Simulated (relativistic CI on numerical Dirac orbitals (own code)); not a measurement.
Method of calculation: Dirac-Coulomb-Breit CI, orbitals from a KLI potential per configuration, model QED, unscaled Slater integrals (own radial code, finite nucleus).

The strongest absorption lines from the ground level of an ion, among the configurations computed and to levels below about 5660 eV (vacuum wavelength in nm, gf): 0.23930 (0.28), 0.24053 (1.1), 0.24093 (0.27), 0.49438 (1.4), 0.49891 (1.2), 0.50029 (1.7), 1.4840 (0.99), 1.4964 (0.5).

Which ion is it?
A. Db⁸⁸⁺
B. Pa⁷⁴⁺
C. Db⁹⁰⁺
D. Cn⁹⁵⁺

A. Db⁸⁸⁺ has 17 electrons and the ground level 3s2 3p5 2P°_3/2; the strongest line goes to 3s2 3p4 3d 2D_5/2. The pattern of lines fixes the number of electrons, and along that sequence the line energies rise steadily with the charge (about as its square where n changes within one kind of shell, about linearly where n is kept but much faster in heavy ions where fine structure, which grows about as Z⁴, sets the gap, and irregularly where shells cross), which fixes Z. Configurations outside the model, such as inner-shell arrays, can give stronger lines. At this charge energies of transitions that change n are usually good to better than 1 %, and those within a shell (Δn = 0) to a few per cent.

LS names give the leading component of a level, which can be under half, so a name can repeat, a term be missing and a line seem to break the LS rules.

Time and hardware: the run behind this took 1.2 s on one thread of Arm Neoverse V2. The host was shared, so the time is rough.
